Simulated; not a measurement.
Harmonic frequencies (cm⁻¹) at PBE0-D4/def2-TZVP from the program: 55, 85, 124, 139, 185, 192, 217, 286, 509, 520, 535, 708, 995, 1112, 1125, 1150, 1276, 1433, 1467, 1471, 1502, 1764, 3039, 3073, 3125, 3135, 3203.

Each molecule was computed in one conformer, which needn't be the lowest.

Problem. Which molecule is it?
A. `[CH2][SiH2]Cl`•
B. `[CH2][N](C)[In]([F])[F]`•
C. `[GeH2][SeH]`•
D. `[CH2]B(C)S`•

Solution. B.

Wall-clock times of runs on species here: PBE0-D4/def2-TZVP vibrational analysis (4 runs), 49 s to 2.3 min each. They ran on 2 to 4 threads (processor not recorded), plus one NVIDIA H100 GPU for one of the runs. Some shared GPUs; development build.
